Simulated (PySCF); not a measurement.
## Assigning NMR signals

Structure with atom numbers: `[CH3:1][SiH2:2][O:3][SiH2:4]/[N:5]=[C:6](\[CH3:7])[CH:8]=[O:9]`. Each H is labelled by its parent atom.

Fast rotation and ring inversion assumed for equivalent nuclei, non-relativistic, single conformer, isolated molecule. PBE0/pcSseg-1 with gauge-including orbitals; geometry from GFN2-xTB; PySCF 2.14.

Shifts are taken against calculated references (same method and geometry level): 13C (σ = 186.93 ppm), 1H (σ = 31.72 ppm) against TMS.

**Question.** Assign these signals to the numbered atoms. 13C{1H} NMR (computed): δ 199.6 (CH), 179.4 (C), 25.0 (CH3), 0.1 (CH3).

**Answer.** 
199.6 → C8, aldehyde carbonyl carbon: the double bond to the heteroatom, with no lone-pair donor beside it, deshields it most
179.4 → C6, C=N carbon
25.0 → C7, methyl carbon: aliphatic region, no heteroatom directly attached
0.1 → C1, methyl carbon bonded to Si: an electropositive neighbour leaves it electron-rich and shielded

**Question.** Assign these signals to the numbered atoms. 1H NMR (400 MHz, computed): δ 9.20 (s, 1H), 5.59 (s, 2H), 5.29 (q, 2H), 2.23 (s, 3H), 0.38 (t, 3H).

**Answer.** 
```tsv
δ (ppm)	atoms	environment	reason
9.20	H(C8)	hydrogen on an aldehyde carbonyl carbon	deshielded by the polar, anisotropic C=O bond
5.59	H(Si4)	hydrogen on a silicon bonded to N, O	–
5.29	H(Si2)	hydrogen on a silicon bonded to C, O	–
2.23	H(C7)	hydrogen on a methyl carbon	–
0.38	H(C1)	hydrogen on a methyl carbon bonded to Si	an electropositive neighbour shields it, as in TMS itself
```

Shifts are as computed. Against solution values, carbons near 30 ppm lie about +3 ppm off and those near 130 ppm about +5 ppm. Of 1309 compounds with measured shifts, 239 miss one by over three times the rms of a fit or turn the order of signals round; such compounds aren't used in these exercises. Multiplicities follow the n + 1 count of equivalent neighbours, as no J values were calculated; m marks all less simple cases, F and P coupling included.

Cost: the PBE0/pcSseg-1 NMR shielding run behind this (20 atoms in its input) took 93 s on one thread of Arm Neoverse N1, with a peak memory of 1 GiB. The host was shared with other jobs.
